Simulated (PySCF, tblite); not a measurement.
Isomers of C6H13OP. Computed with GFN2-xTB (tblite): harmonic, unscaled wavenumbers at the GFN2-xTB geometry, gas phase. Against measured fundamentals such values can be off by several per cent, at times by over 20. Modes of hydrogen on phosphorus can be 10 to 20 % off. One conformer each.

Electronic energies: PBE0/pcSseg-1 single points on the GFN2-xTB geometries (PySCF, gas phase).

| SMILES | electronic energy, lowest = 0 (kJ/mol) |
| --- | --- |
| C=CP(C)CCOC | 116.5 |
| CC(C)[P@@H](=O)C1CC1 | 0.0 |
| C=CCP(C)COC | 106.5 |

**Question.** How do GFN2-xTB zero-point energies change the relative energies?

**Answer.** 
```tsv
SMILES	ZPE (kJ/mol)	of it from modes above 1550 cm⁻¹	electronic (kJ/mol)	with ZPE, lowest = 0 (kJ/mol)	lowest mode (cm⁻¹)	rings
CC(C)[P@@H](=O)C1CC1	465.2	231.2	0.0	0.0	47	1
C=CCP(C)COC	458.2	241.9	106.5	99.5	39	0
C=CP(C)CCOC	459.0	241.6	116.5	110.3	41	0
```

The zero-point energies span 7.0 kJ/mol, from `C=CCP(C)COC` to `CC(C)[P@@H](=O)C1CC1`. The order is unchanged.

**Question.** And how do the electronic energies of GFN2-xTB itself compare?

**Answer.** `CC(C)[P@@H](=O)C1CC1` 0.0; `C=CCP(C)COC` 227.0; `C=CP(C)CCOC` 233.5 kJ/mol, lowest = 0. Against the energies above, taken from the same isomer `CC(C)[P@@H](=O)C1CC1`, the largest difference is 120.5 kJ/mol.

**Question.** What do entropy and thermal enthalpy add at 298.15 K and 1 bar (rigid rotor, harmonic oscillator, one conformer each)?

**Answer.** 
```csv
SMILES,point group,symmetry number,S (J/(mol K)),H − H(0) (kJ/mol),ZPE + H − H(0) − TS (kJ/mol)
CC(C)[P@@H](=O)C1CC1,C1,1,416.5,29.63,370.6
C=CCP(C)COC,C1,1,443.8,32.56,358.5
C=CP(C)CCOC,C1,1,441.8,32.50,359.8
```

Wall-clock times with 21 atoms in the input, where recorded: PBE0/pcSseg-1 NMR shielding in PySCF (3 runs), 43 to 90 s each. They ran on one thread of Arm Neoverse V1 (where recorded). The times give a sense of scale. Some hosts were shared with other jobs.
